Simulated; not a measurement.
`B[CH2][GeH2][Cl]` + `N[SiH](Cl)Cl` → `[Cl][GeH2][NH][SiH](Cl)Cl` + `BC`  (ligand exchange at a Ge–C bond)

Isolated molecules relaxed with PBE0-D4/def2-TZVP; ΔE leaves out vibrations. CBS: MP2 limit from def2 TZ/QZ plus the TZ coupled-cluster correction, frozen cores. This one scheme is used for every species. DFT in def2-TZVPP. B3LYP here is the variant with VWN-RPA as its local correlation; programs differ in this. For Ge outer-core shells are correlated without core-valence functions, which leaves a few kJ/mol of doubt a bond. Scalar relativity is left out up to krypton. Each species was taken in one conformer, which may not be the lowest.

| level | ΔE (kJ/mol) | difference from CCSD(T)/CBS |
| --- | --- | --- |
| PBE-D4 | -8.3 | 4.6 |
| r2SCAN-D4 | -11.7 | 1.2 |
| B3LYP-D4 | -16.7 | -3.8 |
| ωB97M-V | -13.8 | -0.9 |
| B2PLYP | -13.0 | -0.1 |
| PBE | -3.7 | 9.2 |
| r2SCAN | -10.2 | 2.7 |
| PBE0 | -6.0 | 6.9 |
| B3LYP | -9.4 | 3.5 |
| HF/def2-TZVPP | -20.2 | -7.3 |
| MP2/def2-TZVPP | -14.8 | -1.9 |
| SCS-MP2/def2-TZVPP | -17.0 | -4.1 |
| CCSD/def2-TZVPP | -14.9 | -2.0 |
| CCSD(T)/def2-TZVPP | -14.7 | -1.8 |
| SCS-MP2/def2-QZVPP | -16.1 | -3.2 |
| HF/CBS(def2) | -20.7 | -7.8 |
| CCSD(T)/CBS | -12.9 | 0 |

Largest T1 diagnostic among the species: 0.010.

In def2-TZVPP, CCSD(T) changes the Hartree–Fock value by +5.4 kJ/mol (the triples alone add +0.2 kJ/mol) and MP2 changes it by +5.4 kJ/mol. The D4 term adds −7.3 kJ/mol with B3LYP and −4.4 kJ/mol with PBE0; it sums over pairs of atoms, weighted by their polarisabilities, and B3LYP, whose exchange is more repulsive, gets the larger term.

CCSD(T)/CBS has its own doubt, a few kJ/mol and more with outer-core shells, so smaller differences from it don't rank the levels.

Wall-clock times of runs on species here (7 to 10 atoms): PBE-D4/def2-TZVPP single point (4 runs), 1.5 to 2.8 s each on 2 to 4 threads, plus one NVIDIA H100 GPU for one of the runs; PBE0-D4/def2-TZVP vibrational analysis (3 runs), 38 s to 11 min each on 2 to 4 threads. They ran on AMD EPYC 7R13 or Arm Neoverse V1 (where recorded). Some hosts and some GPUs were shared, so the times are rough. The program was a development build.
